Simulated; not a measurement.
Calculated with an electronic-structure code (gas phase, PBE0-D4/def2-TZVP geometries, no zero-point term in ΔE). CCSD(T)/CBS adds triple-zeta CCSD(T) − MP2 to the extrapolated MP2 energy (def2 sets, frozen cores). This one scheme is used for every species. Functionals use def2-TZVPP. B3LYP here is the variant with VWN-RPA as its local correlation; programs differ in this. Each species was taken in one conformer, which may not be the lowest.

Consider the cleavage of the B–Si bond: `C[SiH2]B[SiH3]` + `OCF` → `FCOB[SiH3]` + `C[SiH3]`.

(1) Is it downhill or uphill in electronic energy at CCSD(T)/CBS, and by how much? (Estimate.)

(2) What do these levels give: PBE0-D4, ωB97X-V, ωB97M-V, B2PLYP, r2SCAN, PBE0, B3LYP, HF/def2-TZVPP, MP2/def2-TZVPP, MP2/def2-QZVPP, MP2/CBS(def2), CCSD/CBS(def2)? (An estimate is asked.)

Largest T1 diagnostic among the species: 0.014.

Results:

(1) Computed: Downhill: ΔE = -143.1 kJ/mol.

(2) The program gave: PBE0-D4 -134.7, ωB97X-V -144.9, ωB97M-V -148.8, B2PLYP -150.8, r2SCAN -142.6, PBE0 -136.0, B3LYP -148.4, HF/def2-TZVPP -153.6, MP2/def2-TZVPP -150.8, MP2/def2-QZVPP -149.3, MP2/CBS(def2) -147.7, CCSD/CBS(def2) -142.5 kJ/mol.

Wall times of runs on species here (6 to 13 atoms): PBE0-D4/def2-TZVPP single point (4 runs), 0.7 to 4.9 s each; CCSD(T)/def2-TZVPP single point (4 runs), 3.9 s to 3.1 min each. They ran on 2 to 4 threads of various AMD EPYC and Arm Neoverse processors (where recorded). Some hosts were shared, so the times are rough. The program was a development build.
